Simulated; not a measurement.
A set of 12 reactions (ligand exchange), with CCSD(T)/CBS values in kJ/mol:

| reaction | ΔE |
| --- | --- |
| `[CH3][AlH][OH]` + `BO` → `B[O][AlH][OH]` + CH₄ | -143.7 |
| `[BH2][GaH][OH]` + `C=C(S)Cl` → `BSC(=C)Cl` + `[OH][GaH2]` | -114.6 |
| `C=C[Si](O)(O)O` + `O[SiH2]F` → `O[Si](O)(O)O[SiH2]F` + `C=C` | -128.9 |
| `BC(B)(C)F` + `C[SeH]` → `B[Se]C` + `BC(C)F` | -100.2 |
| `[BH2][GaH][OH]` + `CB[SiH2]S` → `BS[SiH2]BC` + `[OH][GaH2]` | -108.6 |
| `[SiH3]B[SiH2][SiH3]` + `OB(F)F` → `FB(F)O[SiH3]` + `[SiH3]B[SiH3]` | -72.6 |
| `[CH3][In]([SiH3])[Cl]` + HI → `[CH3][In]([Cl])[I]` + SiH₄ | -121.0 |
| `C=C[SiH2]O[SiH3]` + `[CH3][Al]([OH])[SiH3]` → `[CH3][Al]([SiH3])[O][SiH3]` + `C=C[SiH2]O` | -2.2 |
| `OC([SiH3])BF` + `OCS[SiH3]` → `[SiH3]OCS[SiH3]` + `OCBF` | -92.7 |
| `B[Si]1(O)CN1` + `CCNC` → `BN(C)CC` + `O[SiH]1CN1` | -184.1 |
| `C=C[SiH2][SiH2]O` + `[AsH3]` → `C=C[SiH2][AsH2]` + `O[SiH3]` | -39.6 |
| `[F][InH][SiH3]` + `N#CO` → `N#C[O][InH][F]` + SiH₄ | -33.0 |

Gas-phase electronic energies from the program, PBE0-D4/def2-TZVP geometries. CCSD(T)/CBS adds triple-zeta CCSD(T) − MP2 to the extrapolated MP2 energy (def2 sets, frozen cores). This one scheme is used for every species. Functionals use def2-TZVPP. def2 core potentials past Kr. For As, Ga, I, In, Se outer-core shells are correlated without core-valence functions, which leaves a few kJ/mol of doubt a bond. Scalar relativity is left out up to krypton. One conformer a species, not always the lowest.

Task: Give the mean, mean absolute and largest difference (level minus CCSD(T)/CBS, kJ/mol) for: PBE-D4, r2SCAN-D4, ωB97X-V, ωB97M-V, B2PLYP, PBE, r2SCAN, PBE0, HF/def2-TZVPP, MP2/def2-TZVPP, CCSD/def2-TZVPP, HF/def2-QZVPP, HF/CBS(def2), CCSD/CBS(def2). (An estimate is asked.)

Result: The calculation gave: 
| level | mean | mean absolute | largest |
| --- | --- | --- | --- |
| PBE-D4 | 11.1 | 13.9 | 30.3 |
| r2SCAN-D4 | 2.4 | 5.7 | 11.3 |
| ωB97X-V | 2.1 | 2.6 | 7.6 |
| ωB97M-V | 1.5 | 3.9 | 13.0 |
| B2PLYP | -2.4 | 2.8 | -6.6 |
| PBE | 11.3 | 13.4 | 26.5 |
| r2SCAN | 2.5 | 5.5 | 10.8 |
| PBE0 | 7.6 | 9.2 | 17.3 |
| HF/def2-TZVPP | -11.8 | 16.6 | -37.4 |
| MP2/def2-TZVPP | -4.1 | 4.9 | -10.9 |
| CCSD/def2-TZVPP | -0.4 | 3.1 | 6.8 |
| HF/def2-QZVPP | -12.7 | 17.3 | -39.8 |
| HF/CBS(def2) | -12.8 | 17.3 | -40.1 |
| CCSD/CBS(def2) | -0.7 | 2.8 | -5.9 |

The largest T1 diagnostic in the set is 0.017, for `N#C[O][InH][F]` (customary mark 0.02).

CCSD(T)/CBS is a level of theory with its own doubt, and the functionals carry their triple-zeta basis error, so these figures describe this set and don't rank the functionals.

Wall-clock times of runs on species here (2 to 15 atoms): PBE-D4/def2-TZVPP single point (45 runs), 0.3 to 14 s each on 2 to 4 threads, plus one NVIDIA H100 GPU for one of the runs; wB97X-V/def2-TZVPP single point (45 runs), 0.75 to 20 s each on 2 to 4 threads, plus one NVIDIA H100 GPU for one of the runs; MP2/def2-QZVPP single point (34 runs), 4.3 to 73 s each on 2 to 4 threads, plus one NVIDIA H100 GPU for one of the runs; PBE0-D4/def2-TZVP vibrational analysis (37 runs), 1.7 s to 17 min each on 2 to 4 threads. They ran on various AMD EPYC, Arm Neoverse and Intel Xeon processors (where recorded). Some hosts and some GPUs were shared with other jobs. The program was a development build.
